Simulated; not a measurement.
`C/C=[C](\N)[AlH2]` + H₂ → `C=[C](N)[AlH2]` + CH₄ at 400 K and 1 bar (hydrogenolysis of a C–C bond).

Computed with an electronic-structure code on PBE0-D4/def2-TZVP structures; ΔE is electronic, products minus reactants. CBS: MP2 limit from def2 TZ/QZ plus the TZ coupled-cluster correction, frozen cores. This one scheme is used for every species. One conformer a species, not always the lowest.

```tsv
species	CCSD(T)/CBS energy (Eh)	H − E (kJ/mol)	S (J/(mol·K))
`C/C=[C](\N)[AlH2]`	-415.65513	300.1	394.8
H₂	-1.17544	38.0	139.0
`C=[C](N)[AlH2]`	-376.39051	219.2	349.9
CH₄	-40.46206	131.3	197.2
```

H − E and S are ideal-gas, rigid-rotor, harmonic terms from PBE0-D4/def2-TZVP, for one conformer and one mirror image of each species. For small species the MP2-based limit differs from directly extrapolated CCSD(T) by up to some mEh (0.8 for H₂); such offsets cancel only in part. 1 Eh = 2625.50 kJ/mol, R = 8.31446 J/(mol·K).

Task: By hand: ΔE, ΔH, ΔS and ΔG.

Result: ΔE = (-376.39051) + (-40.46206) − (-415.65513) − (-1.17544) = -0.02200 Eh = -57.8 kJ/mol. Δ(H − E) = 219.2 + 131.3 − 300.1 − 38.0 = 12.4, so ΔH = -45.4 kJ/mol. ΔS = 349.9 + 197.2 − 394.8 − 139.0 = 13.3 J/(mol·K). ΔG = -45.4 − 400 × (13.3)/1000 = -50.7 kJ/mol.

Task: By hand: the equilibrium constant, and the temperature at which ΔG would vanish if ΔH and ΔS stayed fixed.

Result: log₁₀ K = −ΔG/(RT ln 10) = 6.6. ΔH and −TΔS have one sign here, so there is no such temperature.

The number of gas molecules stays the same, so ΔS is small and ΔH decides. A doubt of 5 kJ/mol in ΔE shifts log₁₀ K by 0.7 here. Other conformers and mirror images would add mixing entropy, several J/(mol·K) or more a flexible species. These are equilibria of isolated gas molecules and say nothing of rates. Largest T1 diagnostic: 0.012 (customary marks: 0.02 for closed shells, 0.045 for open ones).

Wall times of runs on species here (2 to 13 atoms): PBE0-D4/def2-TZVP relaxation (4 runs), 0.15 to 33 s each; PBE0-D4/def2-TZVP vibrational analysis (4 runs), 0.15 s to 3.2 min each. They ran on 2 to 4 threads of Arm Neoverse V1 or Arm Neoverse V2 (where recorded). Some hosts were shared, and the program was a development build.
